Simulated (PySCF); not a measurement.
Geometries of 3 isomers of C3H3Br, from PBE0-D3(BJ)/def2-SVP geometry optimisation, gas phase (PySCF 2.14.0). One conformer each, no zero-point energy, no frequencies.

**Question.** Which isomer lies lowest at this level?
A.
```xyz
7
angstrom
Br     2.022    1.090   -0.271
C      0.499    0.058    0.427
C     -0.327   -0.740   -0.487
C     -0.862    0.359   -0.030
H      0.755   -0.243    1.450
H     -0.371   -1.620   -1.123
H     -1.681    1.074   -0.005
```
B.
```xyz
7
angstrom
C      1.744   -0.299   -0.185
C      0.551   -0.165   -0.031
C     -0.873   -0.023    0.162
Br    -1.572    1.638   -0.598
H      2.803   -0.415   -0.322
H     -1.134   -0.001    1.229
H     -1.428   -0.836   -0.325
```
C.
```xyz
7
angstrom
C     -1.366   -0.189   -0.022
C     -0.062   -0.097   -0.035
C      1.239   -0.002   -0.047
Br     2.154    1.552    0.522
H     -1.965    0.109   -0.890
H     -1.899   -0.569    0.857
H      1.900   -0.804   -0.383
```

**Answer.** C. That is `C=C=CBr`, 5.0 kcal/mol below the next.

| SMILES | atoms numbered as above | E (Eh) | relative (kcal/mol) | relative (kJ/mol) | dipole (D) |
| --- | --- | --- | --- | --- | --- |
| C=C=CBr | [CH2:1]=[C:2]=[CH:3][Br:4] | -2689.37382 | 0.0 | 0.0 | 1.56 |
| C#CCBr | [CH:1]#[C:2][CH2:3][Br:4] | -2689.36590 | 5.0 | 20.8 | 1.59 |
| BrC1C=C1 | [Br:1][CH:2]1[CH:3]=[CH:4]1 | -2689.35587 | 11.3 | 47.1 | 2.77 |

As drawn, the lowest has cumulated double bonds, which the highest lacks; the highest has a three-membered ring, which the lowest lacks.

Run times: 3 timed runs behind this (PBE0-D3(BJ)/def2-SVP geometry optimisation; inputs of 7 atoms) took 13 to 30 s of wall time each, on one thread of Arm Neoverse N1 or Arm Neoverse V1 (where recorded). Some hosts were shared with other jobs.
